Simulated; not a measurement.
Coulomb parameter of the 5f shell of the berkelium ion Bk+ in the model configuration [Rn] 5f8 7s1 7p1, as a second difference U = [E(n + 0.25) + E(n - 0.25) - 2 E(n)] / (0.25)^2 with all orbitals relaxed. "Bare": the charge of the atom changes with n. "Screened": the 7p shell takes up the change at fixed total charge, which measures U(5f,5f) + U(7p,7p) - 2 U(5f,7p). Method: scalar-relativistic Kohn-Sham, BLYP, spin-unpolarised, spherical densities, finite nucleus; Fermi nuclear charge, rms radius 5.82 fm (estimated from 0.836 A^(1/3) + 0.57 fm); computed with a radial shooting solver on a logarithmic mesh with Libxc functionals. Estimate both.

Answer. U(bare) = 12.901 eV, U(screened by 7p) = 5.844 eV, against the Slater integral F0(5f,5f) = 21.188 eV with frozen orbitals.

Timing: 5 timed runs behind this needed 0.21 s of wall time each, on one thread (processor not recorded).
